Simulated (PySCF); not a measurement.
# Checking a proposed structure

A compound C7H10N2 gives the data below (simulated from a calculation) and was assigned the structure `CN(C)c1cccnc1`.

$^{13}$C{$^{1}$H} NMR (computed): δ 158.0 (C), 157.5 (CH, 2C), 109.6 (CH, 2C), 41.0 (CH3, 2C).

$^{1}$H NMR (300 MHz, computed): δ 8.42 (d, 2H), 6.17 (d, 2H), 2.89 (s, 6H).

PySCF 2.14.0 with density-fitted response routines calculation with structure optimised with PBE0-D3(BJ)/def2-SVP and σ from GIAO-wB97X-D/pcSseg-1; a single conformation, no solvent model, fast rotation and ring inversion assumed for equivalent nuclei, non-relativistic Hamiltonian.

References, each an isolated molecule treated in the same way: $^{1}$H (31.38 ppm), $^{13}$C (184.54 ppm) vs TMS.

Question: Compare with the shifts computed for the proposed structure, pairing carbons in order of shift.

Answer: Numbering as in the mapped SMILES `[CH3:1][N:2]([CH3:3])[c:4]1[cH:5][cH:6][cH:7][n:8][cH:9]1`. Each H is labelled by its parent atom.

```tsv
atom	computed for proposal	given list	difference
C4	148.4	158.0	-9.6
C7	143.8	157.5	-13.7
C9	138.0	157.5	-19.5
C6	129.7	109.6	+20.1
C5	120.6	109.6	+11.0
C1	40.9	41.0	-0.1
C3	40.9	41.0	-0.1
```

The rms difference is 13.0 ppm and the largest +20.1 ppm at C6 (aromatic CH). The proposal also would give 6 carbon signals, not 4. The proposal doesn't fit.

Question: Which isomer fits?

Answer: SMILES C1=NC=CC(N(C)C)=C1.

Carbon types of the structure: 1 × C, 4 × CH, 2 × CH3, which accounts for all hydrogens. δC 158.0: aromatic carbon bearing nitrogen; the electronegative substituent deshields the carbon that carries it. δC 157.5: aromatic CH next to a ring nitrogen; the adjacent pyridine-type nitrogen withdraws density from it. δC 109.6: aromatic CH; π donation from the O or N substituent raises the electron density at positions ortho and para to it. δH 2.89: hydrogen on a methyl carbon bonded to N; its carbon carries N, hence the downfield position.

This is the structure that produced the data.

Shifts are as computed. Against solution values, carbons near 30 ppm lie about +1 ppm off and those near 130 ppm about +6 ppm. Of 1211 compounds with measured shifts, 218 miss one by over three times the rms of a fit or turn the order of signals round; such compounds aren't used in these exercises. No couplings were computed; multiplicities are counted from neighbouring protons, with m where these are inequivalent, close in shift, in a saturated or five-membered ring or joined by F or P, and br s for small geminal =CH2 splittings.

Of two timed runs behind this (wB97X-D/pcSseg-1 NMR shielding; inputs of 19 atoms), the shorter needed 40 s of wall time and the longer 47 s, on one thread (processor not recorded).
